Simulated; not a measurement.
Breaking the H–H spacing in H6 ring (multiplicity 1 held). Energies count from the point at 0.900 Å.
Geometry at that point (charge 0, multiplicity 1):
```xyz
6

H      0.900     0.000     0.000
H      0.450     0.779     0.000
H     -0.450     0.779     0.000
H     -0.900     0.000     0.000
H     -0.450    -0.779     0.000
H      0.450    -0.779     0.000
```

Restricted levels (R-, RO-) in cc, def2 and unpolarised 6-31G sets keep to the state of the molecule at rest. Active spaces are followed from rest. Levels need not reach the same state.

Run with an electronic-structure code (Gaussian basis) for Hartree–Fock, density functionals and correlated methods. Values without a source in brackets are computed.

R-PBE/cc-pVTZ gives 383.80 kcal/mol for the energy at R = 3.600 Å.

Question: Where do these levels fall relative to PBE: R-r2SCAN/cc-pVTZ, R-wB97X-V/cc-pVTZ, R-MP2/cc-pVTZ, R-CCSD(T)/cc-pVTZ, SC-NEVPT2 on CASSCF(6,6)/cc-pVTZ, FIC-MRCISD+Q on CASSCF(6,6)/cc-pVTZ.

Answer: R-r2SCAN/cc-pVTZ 29.17; R-wB97X-V/cc-pVTZ 111.09; R-MP2/cc-pVTZ 27.87; R-CCSD(T)/cc-pVTZ -572.69; SC-NEVPT2 on CASSCF(6,6)/cc-pVTZ -146.84; FIC-MRCISD+Q on CASSCF(6,6)/cc-pVTZ -134.96 kcal/mol. 3 of 6 lie above PBE; the widest gap is to R-CCSD(T)/cc-pVTZ. Restricted CCSD(T) has turned over at this spacing and puts the stretched ring below the one at 0.900 Å, which is a failure of the method and not the true energy of breaking the bonds.

Doubts at one or more of the structures used: a restricted determinant that unrestricted orbitals would lower (R-PBE/cc-pVTZ, R-r2SCAN/cc-pVTZ, R-wB97X-V/cc-pVTZ, R-MP2/cc-pVTZ, R-CCSD(T)/cc-pVTZ); other coupled-cluster roots lie near (R-CCSD(T)/cc-pVTZ); T1 above 0.05 (R-CCSD(T)/cc-pVTZ).

The program is an electronic-structure code.
